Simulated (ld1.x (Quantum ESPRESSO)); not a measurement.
# BP86 PAW dataset for dysprosium, scalar-relativistic all-electron reference.

ld1.x (Quantum ESPRESSO) 7.5 input, shortened:

```
&input
   title='Dy', zed=66., rel=1, dft='BP', iswitch=3,
   config='[Xe] 4f10 5d0 6s2 6p0'
 /
 &inputp
   pseudotype=3, lpaw=.true., tm=.true., lloc=-1, rcloc=1.50,
   nlcc=.true., new_core_ps=.true.,
   which_augfun='BESSEL', rmatch_augfun=1.05
 /
8
6S  1  0   2.00   0.00  3.00  3.70  0.0
6S  1  0   0.00   0.70  3.00  3.70  0.0
6P  2  1   0.00   0.00  3.45  4.25  0.0
6P  2  1   0.00   0.50  3.45  4.25  0.0
5D  3  2   0.00   0.00  1.70  2.20  0.0
5D  3  2   0.00   0.60  1.70  2.20  0.0
4F  4  3  10.00   0.00  0.95  1.25  0.0
4F  4  3   0.00   0.55  0.95  1.25  0.0
 &test
   configts(1)='4f10 5d0 6s2 6p0'
 /
```

All-electron outer shells of the reference configuration (BP86, scalar-relativistic, ld1.x):

| shell | level (eV) | outermost node (bohr) | outermost maximum (bohr) |
| --- | --- | --- | --- |
| 5s | -49.03 | 0.63 | 1.16 |
| 5p | -25.45 | 0.67 | 1.33 |
| 6s | -3.89 | 1.57 | 3.44 |
| 4f | -3.22 | – | 0.54 |
| 5d | -1.30 | 0.76 | 2.11 |
| 6p | -1.24 | 1.93 | 4.76 |

Question: Does this generation succeed?

Answer: No. ld1.x (Quantum ESPRESSO) 7.5 stopped with "run_pseudo: Errors in PS-KS equation": the pseudo-atom solver did not find the valence states with the expected number of nodes, which is the usual sign of a ghost state. Before that it printed "Warning: n=1, l=0 expected 0 nodes, found 1".

Timing: the run behind this lasted 0.91 s of wall time on one thread (processor not recorded).
